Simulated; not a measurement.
Calculated with an electronic-structure code (gas phase, PBE0-D4/def2-TZVP geometries, no zero-point term in ΔE). CBS: MP2 limit from def2 TZ/QZ plus the TZ coupled-cluster correction, frozen cores. This one scheme is used for every species. DFT in def2-TZVPP. B3LYP here is the variant with VWN-RPA as its local correlation; programs differ in this. Scalar relativity is left out up to krypton. One conformer a species, not always the lowest.

Consider the formal exchange of groups at the Si–Al bond: `[BH2][AlH][SiH3]` + `N[CH2][ZnH]` → `N[CH2][Zn][SiH3]` + `[BH2][AlH2]`.

Task: Is it downhill or uphill in electronic energy at CCSD(T)/CBS, and by how much? (Estimate.)

Result: the program gave: Downhill: ΔE = -8.6 kJ/mol.

Task: What do these levels give: LDA (SPW92), B3LYP-D4, B2PLYP, r2SCAN, SCS-MP2/def2-QZVPP, CCSD/CBS(def2)? (Best estimate.)

Result: Computed: LDA (SPW92) -5.1, B3LYP-D4 -10.3, B2PLYP -9.9, r2SCAN -8.0, SCS-MP2/def2-QZVPP -9.3, CCSD/CBS(def2) -8.5 kJ/mol.

Largest T1 diagnostic among the species: 0.014.

From BLYP to BHLYP (50 % exact exchange), in def2-TZVPP and without D4, ΔE moves by +5.2 kJ/mol. Leaving LDA and LC-ωPBE aside and taking each functional with its dispersion term where it has one, the values, not all of them listed here, spread over 8.1 kJ/mol, from BLYP-D4 to PBE-QIDH. LDA lies +3.4 kJ/mol from PBE without D4. At CCSD(T), def2-SVP lies −3.9 kJ/mol from the extrapolated value and def2-TZVPP +4.6 kJ/mol.

Wall times of runs on species here (6 to 11 atoms): CCSD(T)/def2-SVP single point (2 runs), 0.3 to 1.1 s each on 2 threads; PBE0-D4/def2-TZVPP single point (4 runs), 0.65 to 4.3 s each on 2 to 4 threads; CCSD(T)/def2-TZVPP single point (2 runs), 2.7 to 21 s each on 2 threads; CCSD(T)/def2-QZVPP single point, 3.7 min on 2 threads. They ran on various AMD EPYC, Arm Neoverse and Intel Xeon processors. The hosts were shared, and the program was a development build.
